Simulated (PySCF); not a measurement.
A PySCF script (with the pyscf-properties extension) for the NMR shieldings of `C[Si@H]1C[Si@H](CCl)C1`, C$_{4}$H$_{11}$ClSi$_{2}$, on a GFN2-xTB geometry:

```python
import basis_set_exchange as bse
import numpy as np
from pyscf import gto, dft
from pyscf.prop import nmr

atoms = """
C     2.893524   -0.075996   -0.071847
Si    1.179257    0.560208   -0.572519
C     0.059638   -0.781800   -1.382113
Si   -1.205209   -0.664163    0.047764
C    -2.872410    0.081834   -0.515046
Cl   -2.566440    1.585029   -1.420000
C    -0.069277    0.620958    0.893401
H     2.818961   -0.997986    0.496257
H     3.414283    0.650664    0.542602
H     3.509736   -0.271534   -0.943023
H     1.282408    1.805587   -1.340913
H     0.525467   -1.757129   -1.489017
H    -0.332284   -0.512896   -2.358528
H    -1.521671   -1.892125    0.789513
H    -3.516750    0.344709    0.319090
H    -3.422280   -0.577198   -1.181235
H     0.339239    0.296434    1.846044
H    -0.524949    1.591722    1.063155
"""
names = dict.fromkeys(["C", "Si", "Cl", "H"], "pcSseg-1")
basis = {el: gto.basis.parse(bse.get_basis(n, elements=[el], fmt="nwchem")) for el, n in names.items()}
mol = gto.M(atom=atoms, basis=basis, charge=0, verbose=0)
mf = dft.RKS(mol, xc="PBE0")
mf.grids.level = 2
mf.grids.alignment = dft.numint.BLKSIZE   # the property module wants whole blocks of grid points
mf.conv_tol = 1e-9
mf.kernel()

calc = nmr.RKS(mf)   # GIAO
C = mf.mo_coeff
Co = C[:, mf.mo_occ > 0]
resp = mf.gen_response(singlet=True, hermi=2)
def vind(x):   # induced exchange potential for any number of trial vectors
    d = np.einsum("pi,xij,qj->xpq", C, 2 * x.reshape(-1, C.shape[1], Co.shape[1]), Co, optimize=True)
    return np.einsum("xpq,pi,qj->xij", resp(d - d.transpose(0, 2, 1)), C, Co, optimize=True).ravel()
mo1, _ = nmr.rhf.solve_mo1(calc, with_cphf=vind)
sigma = calc.kernel(mo1)
for i, s in enumerate(sigma):   # ppm
    print("%2d %-2s %9.2f" % (i, mol.atom_pure_symbol(i), np.trace(s) / 3))
```

Task: What are the results?

Result: 
```
 0 C     186.73
 1 Si    359.12
 2 C     186.23
 3 Si    357.85
 4 C     152.48
 5 Cl    947.33
 6 C     186.15
 7 H      31.42
 8 H      31.41
 9 H      31.41
10 H      26.61
11 H      31.32
12 H      30.81
13 H      26.48
14 H      28.69
15 H      28.69
16 H      31.32
17 H      30.82
```

These numbers come from an equivalent density-fitted implementation of the same equations, which agrees with the script to about 0.01 ppm for H and up to a few tenths of a ppm for heavy atoms, so last digits may differ.

Size and cost of the density-fitted run: 195 basis functions, 62 s wall time on 1 thread of an Intel Xeon, shared host; peak memory 1 GiB.
